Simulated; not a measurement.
A set of 12 reactions (isomerisation), with CCSD(T)/CBS values in kJ/mol:

```tsv
reaction	ΔE
`C=CCN` → `C=CNC`	2.9
`C[N]([SiH3])[GeH3]` → `C[NH][GeH2][SiH3]`	41.4
`C#C[SiH2]N` → `C1=C[SiH2]N1`	20.6
`C=CCCC=C` → `C1CC1C1CC1`	50.2
`C=CCCC=C` → `C1=CCCCC1`	-95.6
`C=C=N` → `CC#N`	-116.0
`[SiH3]B1CSC1` → `BSC(=C)[SiH3]`	-69.3
`C=C1OC=C1C` → `C#CCC(C)=O`	-58.1
`BC1C[SiH2]1` → `B1C[SiH2]C1`	-83.8
`[CH3][SnH2][SiH2]Cl` → `[SiH3][SnH2][CH2]Cl`	164.5
`C=COCC` → `CC1(C)CO1`	6.1
`C[SiH2][AlH][CH2]O` → `C[SiH2][Al]([CH3])[OH]`	-263.9
```

Isolated molecules relaxed with PBE0-D4/def2-TZVP; ΔE leaves out vibrations. CCSD(T)/CBS adds triple-zeta CCSD(T) − MP2 to the extrapolated MP2 energy (def2 sets, frozen cores). Small cases extrapolate CCSD(T) itself. DFT in def2-TZVPP. B3LYP here is the variant with VWN-RPA as its local correlation; programs differ in this. def2 core potentials past Kr. For Ge, Sn outer-core shells are correlated without core-valence functions, which leaves a few kJ/mol of doubt a bond. Scalar relativity is left out up to krypton. One conformer a species, not always the lowest. Close contacts that the SMILES don't draw, and that count in the energies: S···B 2.41 Å in `[SiH3]B1CSC1`.

(1) Give the mean, mean absolute and largest difference (level minus CCSD(T)/CBS, kJ/mol) for: r2SCAN-D4, B3LYP-D4, ωB97X-V, PBE, r2SCAN, PBE0, HF/def2-TZVPP, MP2/def2-TZVPP, SCS-MP2/def2-TZVPP, CCSD/def2-TZVPP, MP2/def2-QZVPP, SCS-MP2/def2-QZVPP, HF/CBS(def2), MP2/CBS(def2). (An estimate is asked.)

The largest T1 diagnostic in the set is 0.015, for `C=C=N` (customary mark 0.02).

CCSD(T)/CBS is a level of theory with its own doubt, and the functionals carry their triple-zeta basis error, so these figures describe this set and don't rank the functionals.

Answers

(1) The program gave:
| level | mean | mean absolute | largest |
| --- | --- | --- | --- |
| r2SCAN-D4 | -2.3 | 10.0 | 25.3 |
| B3LYP-D4 | 2.8 | 7.4 | 19.7 |
| ωB97X-V | -4.0 | 10.9 | -32.3 |
| PBE | -0.9 | 15.7 | 30.3 |
| r2SCAN | -2.3 | 10.1 | 25.3 |
| PBE0 | -3.3 | 16.0 | -35.5 |
| HF/def2-TZVPP | 3.3 | 12.3 | -27.6 |
| MP2/def2-TZVPP | -5.5 | 8.4 | -24.7 |
| SCS-MP2/def2-TZVPP | -2.8 | 6.4 | -16.2 |
| CCSD/def2-TZVPP | -0.9 | 2.6 | -7.3 |
| MP2/def2-QZVPP | -5.0 | 7.9 | -23.0 |
| SCS-MP2/def2-QZVPP | -2.2 | 6.0 | -13.8 |
| HF/CBS(def2) | 3.5 | 12.4 | -27.5 |
| MP2/CBS(def2) | -4.8 | 7.6 | -22.0 |

Wall-clock times of runs on species here (6 to 16 atoms): PBE0-D4/def2-TZVPP single point (23 runs), 0.55 to 20 s each on 2 to 4 threads, plus one NVIDIA H100 GPU for 3 of the runs; wB97X-V/def2-TZVPP single point (23 runs), 1.1 to 31 s each on 2 to 4 threads, plus one NVIDIA H100 GPU for 3 of the runs; PBE0-D4/def2-TZVP relaxation (23 runs), 2.1 s to 3 min each on 2 to 4 threads, plus one NVIDIA H100 GPU for 3 of the runs; PBE0-D4/def2-TZVP vibrational analysis (16 runs), 12 s to 9.5 min each on 2 to 4 threads, plus one NVIDIA H100 GPU for 3 of the runs. They ran on various AMD EPYC, Arm Neoverse and Intel Xeon processors (where recorded). Some hosts and some GPUs were shared, so the times are rough. The program was a development build.
